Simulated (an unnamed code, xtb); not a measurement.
One start, two levels: C2H9ClSi2 (intended: SMILES C[SiH2][Si@@H](C)Cl), force-field geometry of the drawing.

```xyz
14

C      0.6197     1.2561    -1.5026
Si    -0.7112    -0.0193    -1.2125
Si    -0.8835    -0.4142     0.9774
C      0.7549    -1.0332     1.6215
Cl    -1.3947     1.3603     1.9630
H      0.7052     1.4600    -2.5895
H      1.5879     0.8726    -1.1204
H      0.3562     2.1924    -0.9691
H     -1.9948     0.4855    -1.7216
H     -0.3563    -1.2652    -1.9075
H     -1.9211    -1.4283     1.2146
H      1.5350    -0.2639     1.4469
H      0.6715    -1.2358     2.7089
H      1.0311    -1.9672     1.0906
```
Charge 0, spin multiplicity 1.

With GFN2-xTB in xtb the first stationary point (very flat minimum (lowest mode 6 cm⁻¹; its symmetry is not resolved)) lies 0.257 eV below the start; the intended bonds are there; point group C1.

What does PBE0/def2-TZVP, restricted in the unnamed code give from the same start?

The same connectivity: the first stationary point (minimum) lies 0.168 eV below the start; the intended bonds are there; point group C1.
Bond lengths (Å): C1–Si2 1.877, C1–H6 1.092, C1–H7 1.092, C1–H8 1.092, Si2–Si3 2.345, Si2–H9 1.490, Si2–H10 1.493, Si3–C4 1.867, Si3–Cl5 2.080, Si3–H11 1.488, C4–H12 1.092, C4–H13 1.092, C4–H14 1.094; angles (°): Si2–C1–H6 110.6, Si2–C1–H7 111.1, Si2–C1–H8 110.5, H6–C1–H7 108.1, H6–C1–H8 108.3, H7–C1–H8 108.2, C1–Si2–Si3 111.6, C1–Si2–H9 110.5, C1–Si2–H10 110.4, Si3–Si2–H9 108.2, Si3–Si2–H10 108.4, H9–Si2–H10 107.5, Si2–Si3–C4 114.0, Si2–Si3–Cl5 107.2 (the first ones only). PBE0: Another start of this set ends 0.008 eV lower at this level (same bonds; that end against this one: another conformation, C–Si–Si–C torsions 174° against 63°; C1). Bonds are judged by distance (1.2 times the sum of covalent radii, 1.32 for bridging hydrogen, 1.5 where pieces are held stiffly; atoms across a flat four-ring of two O, N, S or halogen bridges, and doubly bridged s-block atoms, are not joined).
